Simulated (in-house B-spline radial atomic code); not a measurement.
**RPA and G0W0 on PBE0: neutral americium**

Configuration [Rn] 5f7 7s2, highest spin, mean-field start PBE0. Computed with a B-spline radial code for spherical atoms: all electrons, scalar-relativistic (spin-free one-electron X2C), finite nucleus, each spin shell either full or empty, empty states to l = 9 with an (l + 1/2)⁻⁴ tail; G0W0 by contour deformation at full frequency.

Without the two-electron picture change, the correlation of inner shells comes somewhat too large for so heavy an element.

Command:
```bash
python run_gw.py task.json out
```
Settings (radii: box in bohr, nucleus in fm):
```
Z                        95
electrons                95
configuration            [Rn] 5f7 7s2
hamiltonian              x2c
method                   pbe0
lmax                     9
rms_radius               5.9048
spin_polarised           True
box_radius               40
intervals                71
ion_configuration        [Rn] 5f7 7s1
```

Time taken, with all properties: 42 s on 1 thread of Arm Neoverse N1, with other jobs on the host.

Energies (hartree):

```csv
term,value
mean-field total,-30400.13005
Hartree-Fock functional on these orbitals,-30391.75647
direct second order,-10.008
second-order exchange,2.4815
SOSEX correction,2.3056
```

Q: What is the RPA correlation energy, and what remains with SOSEX?

A: RPA gives -8.6848 hartree (-2.49 eV per electron); RPA + SOSEX gives -6.3792, and the second-order doubles -7.5264 hartree (no singles). RPA lacks exchange-type terms and so overcorrelates at short range.

Quasi-particle levels (eV):

| level | occupied | mean field | Σx - vxc | Σc | QP weight | G0W0 |
| --- | --- | --- | --- | --- | --- | --- |
| 7s down | yes | -4.092 | -0.72 | ? | ? | ? |
| 7s up | yes | -4.501 | -0.72 | -1.20 | 0.859 | -6.414 |
| 6d up | no | -0.645 | 3.10 | -1.86 | 0.807 | 0.594 |

G0W0 = mean field + (Σx - vxc) + Σc, with Σc (partial-wave tail included) taken at the quasi-particle energy. Only the outer levels were computed. Levels of low weight are left out. An empty level above zero is unbound and depends on the box.

Q: Where does G0W0 put 7s down?

A: At -6.011 eV, with Σc = -1.20 eV and a quasi-particle weight of 0.869. The tabulated removal energy is 5.974 eV (NIST, measured); the calculation leaves out spin-orbit coupling, Breit and QED terms, and what these don't explain is the method's own error.

Q: What does it cost to remove one electron (to [Rn] 5f7 7s1) by differences of total energies, each species on its own start (correlation terms add to the Hartree-Fock functional)?

A: PBE0 5.685 eV, Hartree-Fock functional 4.740 eV, + RPA 6.103 eV, + RPA + SOSEX 5.852 eV, + second order 6.885 eV. Tabulated: 5.974 eV (NIST, measured); the calculation leaves out spin-orbit coupling, Breit and QED terms, and what these don't explain is the method's own error.
